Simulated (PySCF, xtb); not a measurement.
B(Br)(vinyl)(NH2) (C2H5BBrN), SMILES C=CB(N)Br. One conformer was computed; it need not be the lowest.

Harmonic wavenumbers (cm⁻¹) from GFN2-xTB (xtb) at its own minimum, in rising order: 42, 180, 277, 300, 345, 520, 581, 618, 631, 805, 926, 1021, 1031, 1039, 1305, 1367, 1425, 1527, 1662, 3029, 3082, 3101, 3484, 3526.

Task: What does PBE-D3(BJ)/def2-SVP (PySCF 2.14.0) give at its own minimum? (Estimate from the structure and the level; the computed values follow.)

Result: 76, 183, 265, 302, 393, 494, 562, 594, 650, 804, 938, 994, 1013, 1049, 1252, 1335, 1397, 1536, 1631, 3049, 3081, 3141, 3510, 3619. Paired by order, the mean absolute difference is 24 cm⁻¹ and the zero-point energies are 45.5 and 45.6 kcal/mol.
